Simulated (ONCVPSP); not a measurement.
# LDA (Perdew-Zunger) ONCV dataset for Cm, scalar-relativistic all-electron reference.

* Element: Cm (Z = 96)
* Generator: ONCVPSP 4.0.1
* Type: optimised norm-conserving Vanderbilt (ONCV)
* Functional: LDA (Perdew-Zunger)
* Relativity: scalar-relativistic
* Frozen core: [Xe] 4f14 5d10
* Valence charge: 18
* Reference configuration: 5f7 6s2 6p6 6d1 7s1.5 (charge +0.5)
* Partial waves: 6s+7s: rc 2.30 bohr, ncon 4, nbas 8, qcut 3.9 1/bohr, 2 projectors; 6p: rc 2.25 bohr, ncon 3, nbas 7, qcut 6.1 1/bohr, 2 projectors, debl 3.9 Ha; 6d: rc 4.00 bohr, ncon 3, nbas 8, qcut 3.7 1/bohr, 2 projectors, debl 0.9 Ha; 5f: rc 1.30 bohr, ncon 4, nbas 9, qcut 15.3 1/bohr, 1 projector
* Local potential: polynomial inside 1.25 bohr (lpopt 5, dvloc0 3 Ha)
* Core correction: Teter function, fcfact 4.5, rcfact 1.7

Problem. Estimate the cutoffs (Ha) at which the residual kinetic energy of the hardest occupied pseudo-wave falls to 1 and 0.1 mHa per electron.

Solution. 73 Ha and 85 Ha.

Problem. What does a ghost test show?

Solution. Ghosts flagged at negative energy: s at -45.0 eV; GHOST(+) flagged for d at 56.1 eV, p at 104.4 eV. A true bound ghost makes a file unfit for plane-wave use.

Problem. Which valence shell sets the plane-wave cutoff?

Solution. 5f: 73 Ha for 1 mHa per electron, against 11 Ha for 6p.

Problem. Tests: 5f7 6s2 6p6 6d1 7s2; 5f7 6s2 6p6 6d1 7s1; 5f7 6s2 6p6 6d1 7s0; 5f7 6s2 6p6 6d1 7s0 7p2. Which has the largest error in its energy relative to the reference configuration, and how large is it?

Solution. 5f7 6s2 6p6 6d1 7s0, with -19 meV (all-electron minus pseudo) on +17.53 eV.

Timing: the ONCVPSP run behind this took 6.7 s on one thread (processor not recorded).
